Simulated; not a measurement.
No XLIV, 59 electrons, occupied as [Kr] 4d10 4f12 6s1 (not the ground configuration).

All-electron calculation, scalar-relativistic Kohn-Sham, BLYP, spin-polarised, spherical densities, point nucleus; open shells are filled with parallel spins first (spin-orbit coupling, left out, can overturn this in heavy ions). Program: a radial shooting solver on a logarithmic mesh with Libxc functionals.

Energy parts (hartree):
total: -35531.2851
kinetic: 44456.3838
electron-nucleus: -88565.9598
Hartree: 9082.9278
exchange-correlation: -504.6369

Orbitals (lengths in bohr, moments of r in powers of bohr; r(max) is where P^2 peaks):
orbital	occ.	eigenvalue (hartree)	<r^4>	r(max)
1s up	1	-5592.913	1.093e-07	0.006595
1s down	1	-5592.901	1.093e-07	0.006595
2s up	1	-1139.307	0.00001415	0.04071
2s down	1	-1139.296	0.00001415	0.04071
2p up	3	-916.5646	0.00001469	0.03611
2p down	3	-916.5535	0.00001469	0.03611
3s up	1	-341.0578	0.0004940	0.1162
3s down	1	-340.9398	0.0004936	0.1161
3p up	3	-280.5993	0.0006477	0.1219
3p down	3	-280.4685	0.0006471	0.1218
3d up	5	-237.2869	0.0005055	0.1001
3d down	5	-237.1824	0.0005047	0.1001
4s up	1	-132.9773	0.008862	0.2554
4s down	1	-132.8001	0.008873	0.2554
4p up	3	-112.8012	0.01266	0.2774
4p down	3	-112.6396	0.01269	0.2775
4d up	5	-96.02336	0.01450	0.2778
4d down	5	-95.86396	0.01454	0.2778
4f up	7	-79.84408	0.01238	0.2331
4f down	5	-79.65940	0.01245	0.2333
6s up	1	-42.16534	0.6129	0.8205
6s down	0	-41.80059	0.6152	0.8186

The highest occupied level is 6s up at -1147.4 eV. Spin moment in Bohr magnetons: 3.

Time and hardware: the calculation behind this took 0.27 s (wall time) on one thread (processor not recorded).
